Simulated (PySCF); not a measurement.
B(F)3(OMe2) (C₂H₆BF₃O), SMILES COC.FB(F)F (of its parts, which are bonded in the computed structure), neutral, multiplicity 1. Atoms are numbered in the order given.

```xyz
13

B     -0.8664     0.0263     0.0000
F     -0.8314     1.3931     0.0000
F     -1.2845    -0.5542     1.1586
F     -1.2845    -0.5542    -1.1586
C      1.5185    -0.0077     1.2054
O      0.8309    -0.3821     0.0000
C      1.5185    -0.0077    -1.2054
H      1.6402     1.0947     1.2558
H      0.8872    -0.3578     2.0394
H      2.5062    -0.5091     1.2285
H      2.5062    -0.5091    -1.2285
H      1.6402     1.0947    -1.2558
H      0.8872    -0.3578    -2.0394
```
Charge 0, spin multiplicity 1.

The structure is a stationary point at PBE-D3(BJ)/def2-SVP. The isomer is the one that the SMILES or the coordinates give; other isomers of the formula were not compared.

Level of theory: HF/def2-TZVP (PySCF).

Atomic charges (e):

```tsv
atom	Löwdin	meta-Löwdin	IAO
B1	-1.17	0.94	1.02
F2	0.20	-0.42	-0.45
F3	0.21	-0.41	-0.44
F4	0.21	-0.41	-0.44
C5	-0.24	-0.04	-0.13
O6	0.30	-0.32	-0.33
C7	-0.24	-0.04	-0.13
H8	0.12	0.11	0.13
H9	0.13	0.14	0.17
H10	0.11	0.10	0.13
H11	0.11	0.10	0.13
H12	0.12	0.11	0.13
H13	0.13	0.14	0.17
```

Computed Mayer and Wiberg (Löwdin basis) orders of the bonds:
```
bond    Mayer  Wiberg
------  -----  ------
B1–F2    0.99    1.88
B1–F3    1.00    1.90
B1–F4    1.00    1.90
B1–O6    0.55    0.77
C5–O6    0.85    1.31
O6–C7    0.85    1.31
C5–H8    0.98    0.93
C5–H9    0.98    0.92
C5–H10   0.98    0.94
C7–H11   0.98    0.94
C7–H12   0.98    0.93
C7–H13   0.98    0.92
```
